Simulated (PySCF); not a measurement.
H₃Al, charge -2, singlet, geometry from GFN2-xTB of the parent state (such geometries of metal compounds can be far from the true shape) (a state made from the parent by changing its charge) (in this run its highest filled SCF level lies above zero, so its values depend strongly on the basis, on diffuse functions most of all); CAMB3LYP/STO-3G (PySCF).

Input for PySCF:
```python
from pyscf import gto, scf, dft

mol = gto.M(
    atom='''
Al   -0.12972065   -0.01446946    0.05836432
H     1.19133358   -0.37622840    1.03675527
H     0.28965596    1.51791039   -0.49772732
H     0.20537886   -0.95357897   -1.29776411
''',
    basis='sto-3g',
    charge=-2,
    verbose=4,
)

mf = dft.RKS(mol)
mf.xc = 'camb3lyp'
mf.kernel()
```

Output, abridged:

```
PySCF version 2.14.0

[INPUT] verbose = 4
[INPUT] num. atoms = 4
[INPUT] num. electrons = 18
[INPUT] charge = -2
[INPUT] spin (= nelec alpha-beta = 2S) = 0
[INPUT] symmetry False subgroup None
[INPUT] Mole.unit = angstrom
[INPUT] Symbol           X                Y                Z      unit          X                Y                Z       unit  Magmom
[INPUT]  1 Al    -0.129720650000  -0.014469460000   0.058364320000 AA   -0.245136501201  -0.027343316570   0.110292580246 Bohr   0.0
[INPUT]  2 H      1.191333580000  -0.376228400000   1.036755270000 AA    2.251294189198  -0.710968636283   1.959183518500 Bohr   0.0
[INPUT]  3 H      0.289655960000   1.517910390000  -0.497727320000 AA    0.547370434748   2.868434918732  -0.940568319514 Bohr   0.0
[INPUT]  4 H      0.205378860000  -0.953578970000  -1.297764110000 AA    0.388109797175  -1.802003091445  -2.452418742190 Bohr   0.0

nuclear repulsion = 12.8716086007018
number of shells = 8
number of NR pGTOs = 36
number of NR cGTOs = 12
basis = sto-3g
ecp = {}

******** <class 'pyscf.dft.rks.RKS'> ********
method = RKS
initial guess = minao
damping factor = 0
level_shift factor = 0
DIIS = <class 'pyscf.scf.diis.CDIIS'>
diis_start_cycle = 1
diis_space = 8
diis_damp = 0
SCF conv_tol = 1e-09
SCF conv_tol_grad = None
SCF max_cycles = 50
direct_scf = True
direct_scf_tol = 1e-13
XC library pyscf.dft.libxc version 7.1.2
    S. Lehtola, C. Steigemann, M. J. T. Oliveira, and M. A. L. Marques,  SoftwareX 7, 1–5 (2018)
XC functionals = camb3lyp
    T. Yanai, D. P. Tew, and N. C. Handy,  Chem. Phys. Lett. 393, 51 (2004)
radial grids:
    Treutler-Ahlrichs [JCP 102, 346 (1995); DOI:10.1063/1.469408] (M4) radial grids

becke partition: Becke, JCP 88, 2547 (1988); DOI:10.1063/1.454033
pruning grids: <function nwchem_prune>
grids dens level: 3
symmetrized grids: False
atomic radii adjust function: <function treutler_atomic_radii_adjust>
small_rho_cutoff = 0
Set gradient conv threshold to 3.16228e-05
Initial guess from minao.
tot grids = 48608
init E= -240.65545642417
  HOMO = -0.0260828208135909  LUMO = 0.326257788160868  gap/eV = 9.58768
cycle= 1 E= -240.458874251636  delta_E= 0.197  |g|= 0.105  |ddm|= 2.35
  HOMO = 0.6232059370661  LUMO = 1.10708876763025  gap/eV = 13.16712
cycle= 2 E= -240.463060567491  delta_E= -0.00419  |g|= 0.0297  |ddm|= 0.228
  HOMO = 0.6136462137145  LUMO = 1.09737441259644  gap/eV = 13.16291
cycle= 3 E= -240.463439369836  delta_E= -0.000379  |g|= 0.00562  |ddm|= 0.0774
  HOMO = 0.615959459089961  LUMO = 1.09853342126373  gap/eV = 13.13151
cycle= 4 E= -240.463467933998  delta_E= -2.86e-05  |g|= 0.000506  |ddm|= 0.0282
  HOMO = 0.615770900425205  LUMO = 1.09843121576109  gap/eV = 13.13386
cycle= 5 E= -240.463468200236  delta_E= -2.66e-07  |g|= 5.82e-05  |ddm|= 0.00292
  HOMO = 0.615790291822145  LUMO = 1.09845085564825  gap/eV = 13.13386
cycle= 6 E= -240.463468202494  delta_E= -2.26e-09  |g|= 1.51e-06  |ddm|= 0.000191
  HOMO = 0.615789555666237  LUMO = 1.09845054546258  gap/eV = 13.13387
cycle= 7 E= -240.463468202494  delta_E= -6.82e-13  |g|= 3.11e-08  |ddm|= 3.2e-06
  HOMO = 0.615789551614181  LUMO = 1.09845053988696  gap/eV = 13.13387
Extra cycle  E= -240.463468202494  delta_E= 5.68e-14  |g|= 1.01e-08  |ddm|= 1.29e-07
converged SCF energy = -240.463468202494
```
